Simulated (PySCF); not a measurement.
SMILES c1(CO)ccc(O)cc1, C₇H₈O₂

Geometry:
| atom | x (Å) | y (Å) | z (Å) |
| --- | --- | --- | --- |
| O1 | 2.912 | 0.581 | -0.083 |
| C2 | 2.127 | -0.560 | -0.296 |
| C3 | 0.691 | -0.267 | 0.040 |
| C4 | 0.222 | 1.045 | 0.108 |
| C5 | -1.117 | 1.313 | 0.386 |
| C6 | -2.016 | 0.266 | 0.596 |
| O7 | -3.325 | 0.466 | 0.867 |
| C8 | -1.556 | -1.054 | 0.532 |
| C9 | -0.217 | -1.308 | 0.261 |
| H10 | 3.793 | 0.410 | -0.428 |
| H11 | 2.470 | -1.417 | 0.319 |
| H12 | 2.183 | -0.893 | -1.354 |
| H13 | 0.927 | 1.862 | -0.048 |
| H14 | -1.467 | 2.349 | 0.442 |
| H15 | -3.499 | 1.413 | 0.887 |
| H16 | -2.264 | -1.866 | 0.706 |
| H17 | 0.129 | -2.346 | 0.225 |

Computed with quadratic response CAM-B3LYP/aug-cc-pVDZ first hyperpolarisability, Taylor convention, gas phase (PySCF). Geometry: PBE0-D3(BJ)/def2-SVP.

Question: Give the tensor of the second harmonic β(−2ω;ω,ω) at 1907 nm in the axes of these coordinates.

Answer: In au, Taylor convention; rows are the first index (the induced dipole):
|  | xx | yy | zz | xy | xz | yz |
| --- | --- | --- | --- | --- | --- | --- |
| x | -179.0 | +24.0 | -22.0 | +53.5 | +52.4 | -10.1 |
| y | +53.1 | +20.8 | +15.4 | +23.3 | -9.9 | -1.6 |
| z | +52.2 | -2.0 | +22.2 | -9.9 | -21.5 | +15.5 |

Norm of βᵢ = ⅓ Σⱼ (βᵢⱼⱼ + βⱼᵢⱼ + βⱼⱼᵢ): 211.5 au, hyper-Rayleigh value 92.5 au.

The PySCF run behind this (17 atoms in its input) needed 68 s of wall time on one thread of Intel Xeon Platinum 8488C, with a peak memory of 1.2 GiB. The host was shared with other jobs, which can slow a run.
